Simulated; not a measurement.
`N#CCB(N)O` + H₂ → `NBO` + acetonitrile  (hydrogenolysis of a B–C bond)

Program: an electronic-structure code. Geometries: PBE0-D4/def2-TZVP. ΔE: electronic, gas phase. CCSD(T)/CBS is the MP2 limit (def2-TZVPP, def2-QZVPP) plus CCSD(T) − MP2 in def2-TZVPP, frozen cores. This one scheme is used for every species. DFT in def2-TZVPP. B3LYP here is the variant with VWN-RPA as its local correlation; programs differ in this. HSE06 is defined as in plane-wave codes. One conformer a species, not always the lowest.

```
             level  ΔE (kJ/mol)  difference from CCSD(T)/CBS
       LDA (SPW92)         -2.6                          8.6
            PBE-D4         -8.3                          2.9
         revPBE-D4         -2.8                          8.4
           BLYP-D4        -11.1                          0.1
         r2SCAN-D4         -7.7                          3.5
            B97M-V        -12.6                         -1.4
          B3LYP-D4        -13.8                         -2.6
        r2SCANh-D4         -8.8                          2.4
        r2SCAN0-D4        -10.2                          1.0
          HSE06-D4        -11.0                          0.2
          BHLYP-D4        -17.8                         -6.6
      CAM-B3LYP-D4        -16.0                         -4.8
           ωB97X-V        -13.5                         -2.3
            B2PLYP        -19.4                         -8.2
          PBE-QIDH        -13.0                         -1.8
               PBE        -15.6                         -4.4
            revPBE        -21.2                        -10.0
              BLYP        -26.2                        -15.0
            r2SCAN         -9.9                          1.3
              PBE0        -17.2                         -6.0
             B3LYP        -25.4                        -14.2
           r2SCANh        -11.0                          0.2
           r2SCAN0        -12.7                         -1.5
             HSE06        -17.1                         -5.9
             BHLYP        -26.5                        -15.3
         CAM-B3LYP        -22.6                        -11.4
           LC-ωPBE        -17.5                         -6.3
       HF/def2-SVP        -35.6                        -24.4
      MP2/def2-SVP        -10.9                          0.3
     CCSD/def2-SVP        -19.8                         -8.6
     HF/def2-TZVPP        -37.2                        -26.0
    MP2/def2-TZVPP         -7.6                          3.6
SCS-MP2/def2-TZVPP        -14.9                         -3.7
   CCSD/def2-TZVPP        -17.2                         -6.0
CCSD(T)/def2-TZVPP        -12.4                         -1.2
     HF/def2-QZVPP        -37.5                        -26.3
SCS-MP2/def2-QZVPP        -14.4                         -3.2
      HF/CBS(def2)        -37.6                        -26.4
     MP2/CBS(def2)         -6.5                          4.7
    CCSD/CBS(def2)        -16.0                         -4.8
       CCSD(T)/CBS        -11.2                            0
```

Largest T1 diagnostic among the species: 0.013.

Leaving LDA and LC-ωPBE aside and taking each functional with its dispersion term where it has one, the values spread over 16.6 kJ/mol, from B2PLYP to revPBE-D4. LDA lies +13.0 kJ/mol from PBE without D4. At CCSD(T), def2-SVP lies −4.7 kJ/mol from the extrapolated value and def2-TZVPP −1.2 kJ/mol. The D4 term adds +11.5 kJ/mol with B3LYP and +6.4 kJ/mol with PBE0; it sums over pairs of atoms, weighted by their polarisabilities, and B3LYP, whose exchange is more repulsive, gets the larger term.

CCSD(T)/CBS has its own doubt, a few kJ/mol and more with outer-core shells, so smaller differences from it don't rank the levels.

Wall times of runs on species here (2 to 11 atoms): BLYP-D4/def2-TZVPP single point (4 runs), 0.1 to 2.2 s each on 2 to 4 threads; PBE0-D4/def2-TZVPP single point (4 runs), 0.05 to 2.7 s each on 2 to 4 threads; LC-wPBE/def2-TZVPP single point (3 runs), 0.6 to 2.5 s each on 2 to 4 threads; r2SCAN-D4/def2-TZVPP single point (4 runs), 0.2 to 4.7 s each on 2 to 4 threads; CCSD(T)/def2-QZVPP single point (3 runs), 0.15 to 35 s each on 2 to 4 threads, plus one NVIDIA H100 GPU for one of the runs; PBE0-D4/def2-TZVP vibrational analysis (4 runs), 0.15 s to 2.5 min each on 2 to 4 threads. They ran on Arm Neoverse V1 or Intel Xeon Platinum 8488C (where recorded). Some hosts and some GPUs were shared, so the times are rough. The program was a development build.
